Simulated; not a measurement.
Results at the PBE0-D4/def2-TZVP geometry: LUMO energy (B3LYP/def2-TZVPP) -2.09 eV; ideal-gas entropy at 298 K and 1 bar (rigid rotor, harmonic PBE0-D4/def2-TZVP) 306 J/(mol·K); HOMO energy (PBE/def2-TZVPP) -7.98 eV.

Each molecule was computed in one conformer, which needn't be the lowest.

Which molecule gave them?
A. `O=C1CC1`
B. `N#[C][AlH][OH]`
C. `N=[C]1[AlH][CH]1F`
D. `CSC[SiH2]O`

B. The others give `N=[C]1[AlH][CH]1F`: -2.38, 317, -5.31; `O=C1CC1`: -1.19, 265, -5.49; `CSC[SiH2]O`: 0.00, 372, -5.35.

B3LYP here is the variant with VWN-RPA as its local correlation; programs differ in this.

Wall-clock times of runs on species here: PBE0-D4/def2-TZVP vibrational analysis (4 runs), 39 s to 3.4 min each. They ran on 2 to 4 threads of various Arm Neoverse and Intel Xeon processors (where recorded). Some shared hosts; development build.
